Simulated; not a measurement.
The protactinium ion Pa3+, 88 electrons, occupied as [Rn] 5f1 7s1 (not the ground configuration).

Method: Dirac Kohn-Sham, BLYP, spin-unpolarised, spherical densities, finite nucleus; open shells are shared between the two j in proportion to 2j + 1; Fermi nuclear charge, rms radius 5.6995 fm; computed with a radial shooting solver on a logarithmic mesh with Libxc functionals.

Energy parts (eV):
part                       energy
total                  -742495.04
kinetic                 902930.76
electron-nucleus      -1907721.63
Hartree                 275063.32
exchange-correlation    -12767.49

Orbitals (lengths in bohr, moments of r in powers of bohr; <r^-3> diverges for s and p1/2):
orbital,occ.,eigenvalue (eV),<r>,<r^-3>
1s1/2,2,-112666.9,0.01388,-
2s1/2,2,-20979.91,0.05750,-
2p1/2,2,-20244.41,0.04660,-
2p3/2,4,-16618.61,0.05669,33960
3s1/2,2,-5297.082,0.1497,-
3p1/2,2,-4958.269,0.1406,-
3p3/2,4,-4125.400,0.1588,8383
3d3/2,4,-3578.993,0.1370,1490
3d5/2,6,-3408.976,0.1424,1154
4s1/2,2,-1360.580,0.3258,-
4p1/2,2,-1207.614,0.3242,-
4p3/2,4,-991.6828,0.3605,2196
4d3/2,4,-745.3481,0.3579,365.0
4d5/2,6,-705.5060,0.3688,275.1
4f5/2,6,-382.0782,0.3596,67.27
4f7/2,8,-371.8068,0.3651,63.04
5s1/2,2,-321.8050,0.6825,-
5p1/2,2,-262.8157,0.7109,-
5p3/2,4,-212.3916,0.7897,511.1
5d3/2,4,-125.5926,0.8881,69.69
5d5/2,6,-118.1145,0.9160,51.87
5f5/2,0.428571,-29.4301,1.398,5.760
5f7/2,0.571429,-28.5963,1.427,5.298
6s1/2,2,-72.1647,1.485,-
6p1/2,2,-54.6764,1.643,-
6p3/2,4,-45.6754,1.844,89.43
7s1/2,1,-23.2502,3.257,-

The highest occupied level is 7s1/2 at -23.250 eV. The electron density at the nucleus is 5.725e+06 e/bohr^3. Summed over all electrons, <r^2> = 59.83 bohr^2, which gives a Langevin (diamagnetic) susceptibility term of -47.4 x 10^-6 cm^3/mol. The density falls to 0.001 e/bohr^3 at r = 4.27 bohr.

The run behind this took 0.22 s of wall time on one thread (processor not recorded).
